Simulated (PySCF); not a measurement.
CH6ClFOSi2. Atoms are numbered in the order given.

```xyz
12

O      0.5366    -1.8273    -0.2082
C      0.8971    -0.4766    -0.5368
Si     2.3011     0.1079     0.6247
Si    -0.6124     0.6370    -0.5977
F     -1.5967     0.2441    -1.8250
Cl    -1.6417     0.2537     1.1645
H     -0.0041    -1.7997     0.5960
H      1.3144    -0.4988    -1.5609
H      2.6982     1.5138     0.3124
H      1.8048     0.0367     2.0278
H      3.4706    -0.7972     0.4615
H     -0.3223     2.0839    -0.7004
```
Charge 0, spin multiplicity 1.

The structure is a stationary point at B3LYP-D3(BJ)/def2-SVP. The structure was generated by enumeration; whether it is a known compound was not checked. Other conformers were not sampled.

Level of theory: PBE/def2-TZVP (PySCF).

Atomic charges (e):

```
atom    IAO  meta-Löwdin      Löwdin
----  -----  -----------  ----------
O1    -0.52        -0.50        0.00
C2    -0.47        -0.35  (withheld)
Si3    0.54         0.41  (withheld)
Si4    1.17         1.02  (withheld)
F5    -0.50        -0.47        0.02
Cl6   -0.30        -0.28  (withheld)
H7     0.35         0.34        0.17
H8     0.18         0.15        0.16
H9    -0.11        -0.08       -0.03
H10   -0.10        -0.07       -0.03
H11   -0.09        -0.06       -0.02
H12   -0.13        -0.09  (withheld)
```

Fill in the missing entries. (Estimate from the structure and the level; the computed values follow.)


- C2, Löwdin: -0.58
- Si3, Löwdin: 0.24
- Si4, Löwdin: -0.14
- Cl6, Löwdin: 0.24
- H12, Löwdin: -0.03

Computed Mayer and Wiberg (Löwdin basis) orders of the bonds:
| bond | Mayer | Wiberg |
|---|---|---|
| O1–C2 | 0.99 | 1.54 |
| C2–Si3 | 0.97 | 1.13 |
| C2–Si4 | 0.99 | 1.13 |
| Si4–F5 | 1.16 | 1.74 |
| Si4–Cl6 | 1.14 | 1.78 |
| O1–H7 | 0.88 | 1.01 |
| C2–H8 | 0.89 | 0.81 |
| Si3–H9 | 0.93 | 0.95 |
| Si3–H10 | 0.94 | 0.95 |
| Si3–H11 | 0.95 | 0.95 |
| Si4–H12 | 0.91 | 0.91 |
